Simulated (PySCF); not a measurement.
Here is a job for PySCF.
```python
from pyscf import gto, scf, dft

mol = gto.M(
    atom='''
F    -1.556998   -1.012065    0.073744
C    -0.850154    0.027100    0.006400
F    -1.490798    1.105349   -0.098398
Br    0.929460   -0.028633    0.005242
''',
    basis='def2-sv(p)',
    charge=1,
    spin=0,
    verbose=4,
)

mf = dft.RKS(mol)
mf.xc = 'pbe0'
mf.kernel()
```

Question: What total energy does PBE0/def2-SV(P) run with PySCF give?

Answer: -2810.5428 Eh

Question: What nuclear repulsion energy does PBE0/def2-SV(P) give?

Answer: 252.6302 Eh

Question: What is the computed number of basis functions (PBE0/def2-SV(P))?

Answer: 74

Question: Predict the HOMO energy from PBE0/def2-SV(P).

Answer: -16.49 eV

Question: What Mulliken (on the basis functions themselves) charges in atom order does PBE0/def2-SV(P) give?

Answer: F1 0.05, C2 0.49, F3 0.05, Br4 0.40

Question: Give the HOMO-LUMO gap at the level PBE0/def2-SV(P).

Answer: 6.27 eV
